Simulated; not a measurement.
The numbers below are computed, except where a source is named.
Charge is removed step by step from the 3p3/2 level of neutral rutherfordium, starting from [Ne] 3s2 3p(1/2: 2, 3/2: 4) 3d10 4s2 4p6 4d10 4f14 5s2 5p6 5d10 5f14 6s2 6p6 6d2 7s2. Level of theory: Dirac Kohn-Sham, PBE, spin-unpolarised, spherical densities, finite nucleus; open shells fill j = l - 1/2 first; Fermi nuclear charge, rms radius 5.95 fm (estimated from 0.836 A^(1/3) + 0.57 fm) (a radial shooting solver on a logarithmic mesh with Libxc functionals).

removed (e),E - E(0) (eV),eigenvalue (eV),E minus straight line (eV)
0,0.000,-5932.7,0.000
0.1,593.73,-5942.0,-4.218
0.2,1188.4,-5951.2,-7.509
0.3,1784.0,-5960.6,-9.870
0.4,2380.5,-5969.9,-11.296
0.5,2978.0,-5979.3,-11.783
0.6,3576.4,-5988.8,-11.327
0.7,4175.7,-5998.3,-9.924
0.8,4776.0,-6007.8,-7.571
0.9,5377.3,-6017.4,-4.264
1,5979.5,-6026.9,0.000

Removing the whole electron costs 5979.5 eV by Delta-SCF, against 5932.7 eV from minus the eigenvalue at the starting occupation. Slater's transition state (half an electron removed) gives 5979.3 eV. Integrating minus the eigenvalue over the occupation (Janak's theorem) gives 5979.5 eV. The mean slope of the eigenvalue, de/dn, is 94.2 eV per electron.

Time and hardware: 11 timed runs behind this took 0.29 to 0.31 s of wall time each (median 0.29 s), on one thread (processor not recorded).
